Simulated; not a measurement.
All-electron atom: Ds I in [Rn] 5f14 6d7 7s1 7d2 (a chosen configuration; the ground configuration is not known). All-electron calculation, scalar-relativistic Kohn-Sham, BP86, spin-polarised, spherical densities, finite nucleus; open shells are filled with parallel spins first (spin-orbit coupling, left out, can overturn this in heavy ions); Fermi nuclear charge, rms radius 6.05 fm (estimated from 0.836 A^(1/3) + 0.57 fm). Program: a radial shooting solver on a logarithmic mesh with Libxc functionals.

Local quantities along the radius. ELF = 1/(1 + alpha^2) is the electron localisation function; alpha = (tau - tau_W)/tau_unif compares the Pauli kinetic energy density with that of the uniform gas (summed over spins). tau is taken from the large components.

| r (bohr) | ELF | alpha |
|---|---|---|
| 0.0004582 | 1.000 | 0.01072 |
| 0.0006463 | 1.000 | 0.01319 |
| 0.0009117 | 1.000 | 0.01687 |
| 0.001286 | 0.999 | 0.02266 |
| 0.001814 | 0.999 | 0.03248 |
| 0.002538 | 0.998 | 0.05010 |
| 0.003581 | 0.992 | 0.08718 |
| 0.005051 | 0.971 | 0.1743 |
| 0.007124 | 0.862 | 0.4007 |
| 0.01005 | 0.534 | 0.9336 |
| 0.01418 | 0.334 | 1.413 |
| 0.02 | 0.518 | 0.9654 |
| 0.02821 | 0.744 | 0.5863 |
| 0.03979 | 0.643 | 0.7446 |
| 0.05568 | 0.351 | 1.359 |
| 0.07853 | 0.582 | 0.8471 |
| 0.1108 | 0.645 | 0.7416 |
| 0.1563 | 0.336 | 1.405 |
| 0.2204 | 0.676 | 0.6924 |
| 0.3109 | 0.492 | 1.016 |
| 0.4386 | 0.424 | 1.166 |
| 0.6186 | 0.627 | 0.7718 |
| 0.8727 | 0.447 | 1.113 |
| 1.221 | 0.532 | 0.9375 |
| 1.723 | 0.497 | 1.007 |
| 2.43 | 0.353 | 1.353 |
| 3.427 | 0.055 | 4.161 |
| 4.835 | 0.073 | 3.553 |
| 6.819 | 0.187 | 2.084 |
| 9.619 | 0.106 | 2.908 |
| 13.57 | 0.012 | 9.189 |
| 19.14 | 0.000 | 74.16 |

On this mesh the ELF has minima near r = 0.014, 0.056, 0.16, 0.37, 0.87, 4.1 bohr, which separate the shells, and maxima near 0.028 (0.74), 0.094 (0.69), 0.26 (0.69), 0.52 (0.63), 1.5 (0.54), 6.8 (0.19).

Cost: the run behind this took 0.42 s of wall time on one thread of Arm Neoverse V1. The host was shared, so the time is rough.
